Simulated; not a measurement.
C12H15CrO6⁺, that is fac-Cr(formylacetonate)3 with one electron fewer. Charge 1, multiplicity 3. Geometry PBE-D4/def2-SVP, that of the neutral quartet; atoms count from 1.

```xyz
34

Cr   -0.362   -0.406   -0.342
O    -1.146   -0.038   -2.104
C    -1.784    1.021   -2.415
C    -2.039    2.139   -1.604
C    -1.598    2.242   -0.262
C    -1.898    3.486    0.542
O    -0.940    1.336    0.356
H    -2.176    1.049   -3.460
H    -2.605    2.972   -2.042
H    -2.471    3.207    1.449
H    -2.465    4.240   -0.034
H    -0.945    3.932    0.894
O     0.191   -2.179   -0.980
C     1.290   -2.433   -1.575
C     2.331   -1.538   -1.874
C     2.293   -0.162   -1.542
C     3.458    0.735   -1.890
O     1.316    0.413   -0.949
H     1.424   -3.495   -1.890
H     3.215   -1.935   -2.392
H     3.109    1.545   -2.564
H     4.288    0.189   -2.373
H     3.827    1.228   -0.967
O    -2.076   -1.171    0.235
C    -2.295   -1.702    1.374
C    -1.398   -1.832    2.447
C    -0.059   -1.371    2.402
C     0.842   -1.538    3.603
O     0.477   -0.802    1.390
H    -3.325   -2.107    1.518
H    -1.762   -2.317    3.363
H     1.729   -2.140    3.315
H     0.331   -2.022    4.455
H     1.221   -0.544    3.915
```

Single mean-field runs in def2-TZVP are fitted with def2-universal-jkfit. The charge 1 triplet is spin-contaminated (final ⟨S²⟩ up to 2.75, 2.00 for a pure state).

Problem. Estimate the Mulliken populations of the heavy atoms from the PBE0/def2-TZVP orbitals of the program.

Solution. 
```json
{"atom": "Cr1", "charge (e)": "0.39", "spin (α − β)": "3.03", "d electrons": "4.34"}
{"atom": "O2", "charge (e)": "-0.29", "spin (α − β)": "-0.11", "d electrons": "–"}
{"atom": "C3", "charge (e)": "0.21", "spin (α − β)": "0.03", "d electrons": "–"}
{"atom": "C4", "charge (e)": "-0.30", "spin (α − β)": "-0.15", "d electrons": "–"}
{"atom": "C5", "charge (e)": "0.42", "spin (α − β)": "0.04", "d electrons": "–"}
{"atom": "C6", "charge (e)": "-0.38", "spin (α − β)": "-0.01", "d electrons": "–"}
{"atom": "O7", "charge (e)": "-0.32", "spin (α − β)": "-0.11", "d electrons": "–"}
{"atom": "O13", "charge (e)": "-0.29", "spin (α − β)": "-0.12", "d electrons": "–"}
{"atom": "C14", "charge (e)": "0.21", "spin (α − β)": "0.05", "d electrons": "–"}
{"atom": "C15", "charge (e)": "-0.30", "spin (α − β)": "-0.15", "d electrons": "–"}
{"atom": "C16", "charge (e)": "0.42", "spin (α − β)": "0.03", "d electrons": "–"}
{"atom": "C17", "charge (e)": "-0.38", "spin (α − β)": "0.00", "d electrons": "–"}
{"atom": "O18", "charge (e)": "-0.32", "spin (α − β)": "-0.10", "d electrons": "–"}
{"atom": "O24", "charge (e)": "-0.26", "spin (α − β)": "-0.16", "d electrons": "–"}
{"atom": "C25", "charge (e)": "0.20", "spin (α − β)": "0.07", "d electrons": "–"}
{"atom": "C26", "charge (e)": "-0.26", "spin (α − β)": "-0.27", "d electrons": "–"}
{"atom": "C27", "charge (e)": "0.42", "spin (α − β)": "0.06", "d electrons": "–"}
{"atom": "C28", "charge (e)": "-0.38", "spin (α − β)": "0.00", "d electrons": "–"}
{"atom": "O29", "charge (e)": "-0.30", "spin (α − β)": "-0.14", "d electrons": "–"}
```
Mulliken values depend strongly on the basis.

Problem. Where does the spin sit?

Solution. Summed by element: Cr 3.03, O -0.74, C -0.30, H 0.01, of 2 unpaired in all. Largest on single atoms: Cr1 3.03, C26 -0.27, O24 -0.16.

Problem. And the Mayer bond orders between heavy atoms (over 0.3)?

Solution. Cr1–O2 0.69 (1.96 Å); Cr1–O7 0.69 (1.96 Å); Cr1–O13 0.70 (1.96 Å); Cr1–O18 0.69 (1.96 Å); Cr1–O24 0.68 (1.96 Å); Cr1–O29 0.67 (1.96 Å); O2–C3 1.43 (1.28 Å); C3–C4 1.36 (1.40 Å); C4–C5 1.32 (1.42 Å); C5–C6 0.99 (1.51 Å); C5–O7 1.33 (1.28 Å); O13–C14 1.41 (1.28 Å); C14–C15 1.38 (1.40 Å); C15–C16 1.31 (1.42 Å); C16–C17 0.99 (1.51 Å); C16–O18 1.34 (1.28 Å); O24–C25 1.45 (1.28 Å); C25–C26 1.33 (1.40 Å); C26–C27 1.29 (1.42 Å); C27–C28 0.99 (1.51 Å); C27–O29 1.37 (1.28 Å).
